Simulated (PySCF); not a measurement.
# A single-point calculation

SmI2 (singlet in the valence; each metal's 4f electrons, 6 of them, lie in its core potential, out of spins and levels). PySCF 2.14.0, RKS PBE0, Sm lcecp-0-SVP with ECP52, I def2-SVP with ECP28; non-relativistic Hamiltonian with scalar-relativistic core potentials where named; density fitting; no spin-orbit coupling. The geometry is an unrelaxed template.

```python
mol = gto.M(atom='''
Sm     0.00000     0.00000     0.00000
I      2.86710     0.00000     1.28310
I     -2.86710     0.00000     1.28310''',
    basis={'Sm': 'lcecp-0-SVP', 'I': 'def2-SVP'},
    ecp={'Sm': 'lcecp-0-SVP', 'I': 'def2-SVP'},
    charge=0, spin=0)
mf = dft.RKS(mol, xc='PBE0')
mf.grids.atom_grid = (50, 194)  # f atoms: unpruned, at least (60, 302)
mf = mf.density_fit()  # fitting sets: Sm AutoAux, I def2-universal-JKFIT
mf.conv_tol = 1e-08; mf.max_cycle = 55
mf.kernel(dm0)  # dm0: free metal ions and neutral atoms
```

Run from Python with OMP_NUM_THREADS=2; the lines above give its settings. Where DIIS fails, smearing, a level shift and second-order steps follow.
It took 4 s on 2 threads of Intel(R) Xeon(R) Platinum 8259CL CPU @ 2.50GHz (Skylake/Cascade Lake) (shared host), peak memory 0.36 GiB.

The 4f levels lie in the core potential and are missing.

Task: What are the Mulliken charges and spins?

Result: 
```csv
atom,charge (e),spin (e)
Sm1,0.837,0.000
I2,-0.419,0.000
I3,-0.419,0.000
```
The spin of the 4f electrons in the core isn't counted.

An lcecp potential fixes the number of 4f electrons, so in runs with it no electron can move into or out of that shell.
